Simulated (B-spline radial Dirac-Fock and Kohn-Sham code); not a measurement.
## Cross section and asymmetry of the 5d5/2 subshell of Ra

System: the Ra atom, 1s2 2s2 2p6 3s2 3p6 3d10 4s2 4p6 4d10 4f14 5s2 5p6 5d10 6s2 6p6 7s2. The computed 5d5/2 threshold is 74.67 eV; without correlation, outer thresholds are uncertain by 1 to 2 eV.

Input of the calculation (task.json; shells as n, l, electrons):

```json
{"items": [{
  "Z": 88,
  "q": 0,
  "cfg": [[1, 0, 2], [2, 0, 2], [2, 1, 6], [3, 0, 2], [3, 1, 6], [3, 2, 10], [4, 0, 2], [4, 1, 6], [4, 2, 10], [4, 3, 14], [5, 0, 2], [5, 1, 6], [5, 2, 10], [6, 0, 2], [6, 1, 6], [7, 0, 2]],
  "A": 226,
  "rrms": 5.7211,
  "do": ["binding", "quiet", "photo", "scan"],
  "hv": [21.22, 40.81, 60, 80, 100, 150, 200, 300, 400, 600, 800, 1000, 1253.6, 1486.9, 2000, 2984.4, 4000, 5414.7, 6000, 8047.8, 9251.7, 12000, 15000, 17479.3, 22162.9, 30000, 40000, 59318.2, 80000, 100000, 150000, 200000]
}]}
```

Launch: `python xray_run.py task.json out`

Model: Dirac-Hartree-Slater photoionisation with all multipoles and Dirac-Fock thresholds. Program: a B-spline atomic structure program. Interchannel coupling and autoionising resonances are not included, so magnitudes near threshold are approximate.

```tsv
kinetic energy (eV)	σ (Mb)	β
1.5	57.2	0.47
1.9	41.4	0.37
2.3	31.4	0.27
2.9	24.9	0.19
3.7	20.6	0.12
4.6	17.6	0.08
5.7	15.5	0.07
7.2	13.9	0.11
9.0	12.5	0.18
11.2	11.2	0.30
14.0	9.68	0.45
17.5	8.03	0.63
21.9	6.41	0.83
27.4	4.90	1.05
34.2	3.59	1.29
42.8	2.49	1.52
53.5	1.61	1.75
66.9	0.976	1.92
83.7	0.557	1.95
104.7	0.307	1.66
130.9	0.181	0.83
163.6	0.133	-0.18
204.6	0.123	-0.61
255.8	0.128	-0.44
319.9	0.132	-0.07
400.0	0.128	0.29
```

The cross section has a minimum of 0.12 Mb near 205 eV kinetic energy, a Cooper minimum, where a dipole matrix element changes sign; it needs a radial node in the bound orbital. It is largest at the lowest energy, 57.2 Mb. β ranges from -0.61 (at 204.6 eV) to 1.95.
